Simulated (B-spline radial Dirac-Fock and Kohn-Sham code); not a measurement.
**Electron momentum distribution of Fr²⁴⁺: Compton profiles**

System: the Fr²⁴⁺ ion in the configuration [Kr] 4d10 4f14 5s2 5p1.

Model: the impulse approximation on configuration-average Dirac-Fock orbitals. Program: a radial B-spline solver. pz is in atomic units of momentum; subshell profiles are per electron, for a selection of subshells; open shells are spread over both j values by their weights.

```
 pz   J total   J 3s1/2   J 4f5/2   J 5p1/2   J 5p3/2
  0     3.533    0.0633    0.0508     0.152     0.161
0.3     3.518    0.0632    0.0508     0.152     0.161
0.4     3.506    0.0631    0.0508     0.152     0.161
0.5     3.492    0.0630    0.0508     0.152     0.161
0.6     3.475    0.0628    0.0508     0.152     0.161
0.8     3.432    0.0625    0.0508     0.151     0.159
  1     3.381    0.0620    0.0508     0.149     0.157
1.2     3.324    0.0615    0.0508     0.145     0.152
1.4     3.262    0.0609    0.0508     0.140     0.146
1.6     3.198    0.0602    0.0508     0.134     0.137
1.8     3.134    0.0594    0.0508     0.126     0.127
  2     3.070    0.0585    0.0508     0.116     0.116
2.5     2.923    0.0560    0.0508    0.0881    0.0832
  3     2.792    0.0531    0.0506    0.0602    0.0536
  4     2.548    0.0463    0.0497    0.0240    0.0213
  5     2.271    0.0390    0.0474    0.0147    0.0163
  7     1.654    0.0250    0.0378    0.0123    0.0115
 10    0.9877    0.0110    0.0204   0.00290   0.00223
 15    0.4900   0.00495   0.00533   0.00139   0.00144
 20    0.2769   0.00470   0.00130  0.000652  0.000461
 30    0.1099   0.00185  9.28e-05  8.96e-05  0.000112
 40   0.05224  0.000394  9.59e-06  7.98e-05  8.88e-05
 60   0.01704  0.000153    < 1e-6  3.16e-05  2.25e-05
100  0.003880  7.40e-05    < 1e-6  3.58e-06  1.44e-06
```

J(0) = 3.533. The 5s1/2 subshell gives the largest part, 13 %.

Mean momentum ⟨p⟩ by subshell (a.u.): 1s1/2 100, 2s1/2 35.7, 2p1/2 46.6, 2p3/2 38.7, 3s1/2 17.9, 3p1/2 21.3, 3p3/2 18.9, 3d3/2 22.8, 3d5/2 22.0, 4s1/2 9.52, 4p1/2 10.7, 4p3/2 9.74, 4d3/2 11.0, 4d5/2 10.6, 4f5/2 11.6, 4f7/2 11.4, 5s1/2 5.25, 5p1/2 5.71, 5p3/2 5.35.

Values without a named source are computed, but for edge energies of neutral atoms, which are taken from tables.
